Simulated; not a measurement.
**A basis-limit estimate, worked out**

An elementary step of CH$_{6}$ClFSi, singlet (CH₅FSi ([CH3][SiH2][F]) + HCl → CH₅ClSi ([CH3][SiH2][Cl]) + HF; Si–F, H–Cl broken or loosened, Si–Cl, F–H formed or tightened). “Start” and “end” are the PBE0-D4/def2-TZVP structures reached by relaxing down either side of its saddle point, with the molecules still in contact.

Computed with an electronic-structure code (basis: def2-TZVPP and def2-QZVPP); correlated methods freeze the cores.

Energies in eV:

| quantity | end | start |
| --- | --- | --- |
| Hartree–Fock, triple zeta (X = 3) | -24201.31996 | -24201.81142 |
| Hartree–Fock, quadruple zeta (X = 4) | -24202.09589 | -24202.60474 |
| MP2 correlation, X = 3 | -20.99368 | -20.81249 |
| MP2 correlation, X = 4 | -22.81959 | -22.60560 |
| CCSD(T) correlation, X = 3 | -23.06223 | -22.92881 |

**Question.** Work out the step energy at the basis limit: extrapolate Hartree–Fock as E(X) = E∞ + A exp(−7.88 √X) and the MP2 correlation as E(X) = E∞ + B X^−2.97 (the exponents that Neese and Valeev fitted for def2-TZVPP and QZVPP), then add CCSD(T) − MP2 in triple zeta.

**Answer.** Each step is linear, so take the differences first (end − start): Hartree–Fock 0.49146 (X = 3) and 0.50885 (X = 4); MP2 correlation -0.18119 and -0.21399; CCSD(T) correlation -0.13342.
Two points give E∞ = E(4) + w [E(4) − E(3)], with w = 1/(exp(7.88 (2 − √3)) − 1) = 0.1377 for Hartree–Fock and w = 1/((4/3)^2.97 − 1) = 0.7407 for the correlation.
Hartree–Fock: 0.50885 + 0.1377 × 0.01739 = 0.5112 eV.
MP2 correlation: -0.21399 + 0.7407 × (-0.03280) = -0.2383 eV.
CCSD(T) − MP2: -0.13342 − (-0.18119) = 0.0478 eV.
Sum: 0.5112 + (-0.2383) + 0.0478 = 0.3207 eV, or 7.40 kcal/mol. Plain CCSD(T) in triple zeta gives 0.3580 eV, so the larger basis shifts the result by -0.0373 eV.

T1 diagnostic: at most 0.011.

Labels in which every atom is bracketed show which atoms are joined, not bond orders.

For scale, one of the runs: CCSD(T)/def2-TZVPP, 230 basis functions, launched by `dft run in.yaml --threads 4 --pin off --events-out ev --progress --plain --max-ram 9574MiB`. Time: 100 s of wall clock on 4 CPU threads of an Intel Xeon; the host was shared. Peak host memory: 3.8 GiB.
